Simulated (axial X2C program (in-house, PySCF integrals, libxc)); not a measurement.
# LvH⁻: from the spin-free to the two-component result

Computed with an axial X2C code built on PySCF integrals. Spin-free means the one-electron spin-free X2C Hamiltonian; two-component (2c) means X2C with spin–orbit coupling and atomic mean-field two-electron Coulomb and Gaunt terms, so the difference of the two also holds small scalar two-electron terms. Basis: Lv dyall-acv3z [15s17p12d9f1g], H dyall-av3z [7s3p2d] (cores contracted in-house); Gaussian nuclei, density fitting, unrestricted open shells. Masses: Lv 293 u (mass number), H 1.008 u.

Spin-free state: M_S = 0, Λ = 0 (closed shell); fragments Lv- + H.

| level | Re (Å) | ωe (cm⁻¹) | μ (D) |
| --- | --- | --- | --- |
| PBE0 | 1.866 | 1754.9 | -1.53 |
| HF | 1.864 | 1768.8 | -1.74 |
| MP2 | 1.864 | 1792.8 | n/a |
| CCSD | 1.882 | 1712.6 | n/a |
| CCSD(T) | 1.884 | 1702.7 | n/a |
| TPSSh | 1.877 | 1731.5 | -1.58 |

Correlated methods: 8 electrons correlated (number of frozen shells: Lv 6 s, 5 p, 4 d, 2 f; H none), 228 virtual spin orbitals or spinors in MP2, 90 natural virtuals in coupled cluster.

Dipoles are positive if H is the positive end and refer to the centre of mass.

Two-component determinant lowest at the distance of the search:

Ω = 0 (closed shell); fragments Lv- + H for PBE0, HF, MP2; Lv + H- for CCSD, CCSD(T), TPSSh.

| level | Re (Å) | ωe (cm⁻¹) | μ (D) |
| --- | --- | --- | --- |
| PBE0 | 2.078 | 1177.3 | -3.18 |
| HF | 2.145 | 1054.7 | -4.13 |
| MP2 | 2.080 | 1191.0 | n/a |
| CCSD | 2.117 | 1117.0 | n/a |
| CCSD(T) | 2.116 | 1115.8 | n/a |
| TPSSh | 2.086 | 1177.2 | -3.15 |

(1) From the two tables, how do the constants change at the CCSD(T) level (2c against spin-free)?

The state is one determinant whose occupation by symmetry is held fixed; it was picked as the lowest of a PBE0 search that is not exhaustive. Closed shells are restricted here (equal orbitals for both partners); the stretched side of such a curve lies too high. De is not given where an atomic determinant may have missed its ground term or J level, or where the truncated virtual space spoils (T). Coupled cluster ran in a truncated set of natural virtual spinors; the MP2 energy of the rest was added. (T) has no such correction and the atoms are truncated less, which lowers De at CCSD(T) by a hundredth of an eV or more. Without a current term, density functionals place determinants with orbital angular momentum somewhat too high. The highest occupied level of some functionals is positive through self-interaction error; at Hartree–Fock it is bound. With the outer-core shells frozen, correlated bond lengths of heavy atoms tend to come out a few hundredths of an ångström too long.

## Answers

(1) At the CCSD(T) level Re rises by 0.232 Å and ωe drops by 586.9 cm⁻¹.

Cost: 10 timed runs behind this (inputs of 2 atoms) took 4.8 to 35 s of wall time each (median 12 s), on one thread of Arm Neoverse N1. The hosts were shared with other jobs.
